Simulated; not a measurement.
An input meant for the cluster RuO₂ (charge 0, singlet; atoms displaced at random, 0.15 Å in each coordinate).

```yaml
crystal:
  periodic: [false, false, false]
  atoms:
    - {symbol: Ru, position_ang: [0.110753, 0.240379, 0.101406]}
    - {symbol: O, position_ang: [-1.538312, 0.092299, -0.312357]}
    - {symbol: O, position_ang: [1.608847, 0.364598, 0.319627]}
basis:
  gaussian: {orbitals: def2-SVPD}
hamiltonian: {xc: {name: B97}}
multiplicity: 3
output: {forces: true}
```

```sh
$ dft run in.yaml --threads 4 --pin off --events-out ev --progress --plain --max-ram 3916MiB
```

Shortened log:

```
Error: YAML parse error: error: line 10 column 1: unknown field `multiplicity`, expected one of crystal, accuracy, basis, kpoints, hamiltonian, magnetization, projection, total_charge, correlation, batch, efield, external_charges, scf, relax, neb, saddle, md, ramp, phonons, dielectric, real_time, elastic, magnetic_configurations, gw, evaluate, workflow, output, checkpoint, execution
 8 |   gaussian: {orbitals: def2-SVPD}
 9 | hamiltonian: {xc: {name: B97}}
10 | multiplicity: 3
11 | output: {forces: true}
```

Q: Something in this input is off. What?

A: The input holds a key that doesn't belong there (the spin goes under magnetization). The program refused the input.

Time and hardware: the run behind this (3 atoms in its input) lasted 0.05 s of wall time on 4 threads of Arm Neoverse V2. The host was shared, and the program was a development build.
